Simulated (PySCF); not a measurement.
Ligand exchange on a metal centre used in film growth or etching (Ti Cl-NH2). Isolated molecules, 0 K electronic values unless said otherwise. One relaxed conformer stands for each flexible species; it need not be the lowest. All members: neutral, multiplicity 1. Level: TPSSh-D3(BJ)/def2-TZVP // r2SCAN-D4/def2-SVP (PySCF), beside PBE-D3(BJ)/def2-TZVP // r2SCAN-D4/def2-SVP (PySCF) at the same geometries.  Orbital energies are measured against the vacuum level.

```csv
species,"HOMO, PBE (eV)","HOMO, TPSSh-D3(BJ) (eV)"
[Ti(Cl)4],-8.26,-8.92
[Ti(Cl)3(NH2)],-7.12,-7.76
[Ti(Cl)2(NH2)2],-6.53,-7.15
[Ti(Cl)(NH2)3],-6.16,-6.78
[Ti(NH2)4],-5.42,withheld
```

**Question.** Fit y = a + b·x, y being the HOMO at the first level, to the 4 complete rows by least squares, with x = the PBE value in eV. Give a, b and the rms residual, and predict the withheld value.

**Answer.** Means of the 4 rows: x̄ = -7.0175, ȳ = -7.6525 eV. Σ(x − x̄)² = 2.5273 and Σ(x − x̄)(y − ȳ) = 2.579, so b = 1.020 and a = ȳ − b·x̄ = -0.495 eV. The rms residual is 0.003 eV. At x = -5.42 the line gives -6.02 eV, outside the range of the fitted rows. The run for [Ti(NH2)4] gave -6.01 eV, so the line holds here: a difference of 0.01 eV is no more than the rounding of the tabulated values can cause.

Codes: PySCF.
